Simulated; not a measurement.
Molecule: CAuO (charge +1, singlet). 
Coordinates optimised at B3LYP-D3(BJ)/def2-TZVP:
SMILES: [Au+]<-[C-]#[O+]
```xyz
3

Au     0.0000     0.0000    -0.3897
O      0.0000     0.0000     2.6769
C      0.0000     0.0000     1.5619
```
Charge +1, spin multiplicity 1.

Quantity: vertical triplet-singlet gap (E(triplet) - E(singlet); each state is the SCF solution reached for its spin), in kcal/mol. Cores are frozen in MP2, double hybrids, RPA and coupled cluster. Open shells: UHF or UKS. Spin-orbit coupling is left out. Frozen are the shells of the preceding noble gas and the d and f shells that filled before the atom's block. Past Kr the def2 sets carry scalar-relativistic core potentials. Basis-set limits of correlation are two-point, X^-3; Hartree-Fock from the larger set. [CCSD(T)-MP2]/basis is that difference in the basis named.

```csv
level,program,vertical triplet-singlet gap (kcal/mol),minus last row
HF/def2-SVPD,unnamed code,72.2,-11.4
HF/def2-TZVPPD,unnamed code,68.3,-15.3
PBE/def2-TZVPD,unnamed code,77.6,-6.0
r2SCAN/def2-TZVPD,unnamed code,75.2,-8.4
B3LYP/def2-TZVPD,unnamed code,78.3,-5.3
PBE0/def2-TZVPD,unnamed code,78.2,-5.4
BHLYP/def2-TZVPD,unnamed code,78.4,-5.2
CAM-B3LYP/def2-TZVPD,unnamed code,78.1,-5.5
wB97M-V/def2-TZVPD,unnamed code,82.3,-1.3
B2PLYP/def2-TZVPD,unnamed code,80.6,-3.0
MP2/def2-SVPD,unnamed code,87.3,3.7
MP2/def2-TZVPPD,unnamed code,87.9,4.3
RI-MP2/def2-QZVPPD,unnamed code,88.4,4.8
SCS-MP2/def2-SVPD,unnamed code,87.6,4.0
SCS-MP2/def2-TZVPPD,unnamed code,88.4,4.8
CCSD/def2-SVPD,unnamed code,82.9,-0.7
CCSD/def2-TZVPPD,unnamed code,81.4,-2.2
CCSD(T)/def2-SVPD,unnamed code,83.9,0.3
CCSD(T)/def2-TZVPPD,unnamed code,82.8,-0.8
"RI-MP2/CBS(def2-TZVPPD,def2-QZVPPD)+[CCSD(T)-MP2]/def2-SVPD",unnamed code,85.4,1.8
"RI-MP2/CBS(def2-TZVPPD,def2-QZVPPD)+[CCSD(T)-MP2]/def2-TZVPPD",unnamed code,83.6,0.0
```
